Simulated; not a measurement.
## Worked example: C3H8 + CHBr2I → C3H7I + CH2Br2

Species: C3H8 (propane) `CCC`, singlet; CHBr2I (dibromoiodomethane) `BrC(Br)I`, singlet; C3H7I (2-iodopropane) `CC(C)I`, singlet; CH2Br2 (dibromomethane) `BrCBr`, singlet. The partners trade H for I; both sit on C, so the bond types are kept.

Shapes, held fixed at every level: PBE0-D4/def2-TZVP. Programs: an electronic-structure code. The zero-point and thermal change to 298 K, harmonic and unscaled (PBE0-D4/def2-TZVP), is +1.1 kJ/mol.

At CCSD(T)/def2-TZVPP; 1 Eh = 2625.50 kJ/mol:

| species | energy (Eh) |
| --- | --- |
| C3H8 | -118.915650 |
| CHBr2I | -5481.173576 |
| C3H7I | -415.460775 |
| CH2Br2 | -5184.644088 |

**Question.** Work out ΔH(298 K) of the reaction at this level.

**Answer.** 
1. Products less reactants: (-415.460775) + (-5184.644088) − [(-118.915650) + (-5481.173576)] = -0.015637 Eh = -41.1 kJ/mol.
2. With the thermal change: -41.1 + (+1.1) = -40.0 kJ/mol.

Other levels give -51.7 (HF/def2-SVP) to -35.6 kJ/mol (MP2/def2-SVP). No measured value is set beside it here. For atoms past krypton def2 sets carry core potentials with scalar relativity. Relativity is left out for Br. Outer-core shells of Br, I are correlated in most correlated rows, in sets that cover them unevenly.

Time and hardware: 16 timed runs behind this (inputs of 5 to 11 atoms) took 1.6 s to 2.6 min of wall time each (median 8.3 s), on 2 to 4 threads of Arm Neoverse V1 or Arm Neoverse V2 (where recorded). Some hosts were shared, and the program was a development build.
